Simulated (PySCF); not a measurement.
Isomers of C6H3F3O, one GFN2-xTB conformer each. Single-point energies are computed at PBE0/pcSseg-1 (PySCF, gas phase, no added dispersion term), electronic only.

Problem. Rank them by PBE0/pcSseg-1 energy, lowest first (kcal/mol).
A. `[O:1]=[C:2]1[CH2:3][CH:4]=[C:5]1[C:6]([F:7])=[C:8]([F:9])[F:10]` with C4–C5–C6–F7 0°
B. `[F:1][C:2]([F:3])=[C:4]([F:5])[c:6]1[cH:7][cH:8][cH:9][o:10]1` with C2–C4–C6–C7 180°
C. `[CH2:1]=[C:2]([C:3]#[C:4][C:5]([F:6])([F:7])[F:8])[CH:9]=[O:10]` with C1–C2–C9–O10 0°
D. `CC(=O)C#CC(F)=C(F)F`

Solution. B (0.0), A (17.0), C (18.9), D (32.1).

As drawn, the lowest has an aromatic ring, which the highest lacks; the highest has a C=O bond and a C≡C bond, which the lowest lacks. Neighbours under 2.5 kcal/mol apart (O=C1CC=C1C(F)=C(F)F and C=C(C#CC(F)(F)F)C=O) can change places with a better method, another conformer or zero-point energy. GFN2-xTB itself gives, in the same order: 0.0, 34.2, 45.9, 44.6. Both levels put the same isomer lowest; measured from each level's own lowest isomer, the values differ by up to 27.0 kcal/mol (C=C(C#CC(F)(F)F)C=O: 45.9 against 18.9).

Problem. Which frontier levels, dipoles and rotational constants go with these structures?

Solution. 
```json
{"SMILES": "FC(F)=C(F)c1ccco1", "HOMO (eV, PBE0/pcSseg-1)": "-6.39", "LUMO (eV)": "-1.01", "dipole (D)": "2.22", "A, B, C (MHz)": "2862, 930.3, 702.1"}
{"SMILES": "O=C1CC=C1C(F)=C(F)F", "HOMO (eV, PBE0/pcSseg-1)": "-7.22", "LUMO (eV)": "-2.03", "dipole (D)": "2.96", "A, B, C (MHz)": "2278, 1013, 704.4"}
{"SMILES": "C=C(C#CC(F)(F)F)C=O", "HOMO (eV, PBE0/pcSseg-1)": "-8.24", "LUMO (eV)": "-2.90", "dipole (D)": "1.73", "A, B, C (MHz)": "3256, 518.9, 485.5"}
{"SMILES": "CC(=O)C#CC(F)=C(F)F", "HOMO (eV, PBE0/pcSseg-1)": "-7.69", "LUMO (eV)": "-2.38", "dipole (D)": "2.08", "A, B, C (MHz)": "2905, 560.2, 471.1"}
```

Cost: 4 timed runs behind this (PBE0/pcSseg-1 NMR shielding; inputs of 13 atoms) took 25 to 38 s of wall time each, on one thread of Arm Neoverse V1 (where recorded). Some hosts were shared, so the times are rough.
